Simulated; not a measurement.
Valence configurations of Pa III (all share [Rn]). Calculated with a radial shooting solver on a logarithmic mesh with Libxc functionals: Dirac Kohn-Sham, PBE, spin-unpolarised, spherical densities, finite nucleus; open shells fill j = l - 1/2 first; Fermi nuclear charge, rms radius 5.6995 fm. Energies are relative to 5f2 6d1; eigenvalues in eV.

valence              E (eV)  e(5f5/2)  e(6d3/2)  e(7p1/2)  e(7s1/2)
5f2 6d1               0.000   -15.100   -14.247         -         -
6d1 7p2              16.697         -   -20.256   -14.003         -
5f1.5 6d1.5           0.652   -16.593   -14.823         -         -
5f2.5 6d0.5          -0.213   -13.700   -13.687         -         -
5f1 6d1 7p1           6.195   -20.731   -17.214   -12.477         -
5f0.5 6d2.5           3.419   -19.802   -15.997         -         -
5f1.5 6d1 7s0.5       0.676   -17.416   -15.386         -   -15.263
5f2 7p1               3.682   -17.540         -   -12.022         -
5f1 6d0.5 7s0.5 7p1   6.586   -21.610   -17.792   -12.826   -16.933
5f1.5 7s0.5 7p1       4.937   -19.950         -   -12.602   -16.602

NIST lists [Rn] 5f2 6d1 as the ground configuration; this level of theory puts 5f2.5 6d0.5 lower, by 0.213 eV. The energies are those of spherical spin-averaged densities, not of single terms.

Cost: 10 timed runs behind this took 0.15 to 0.16 s of wall time each (median 0.16 s), on one thread (processor not recorded).
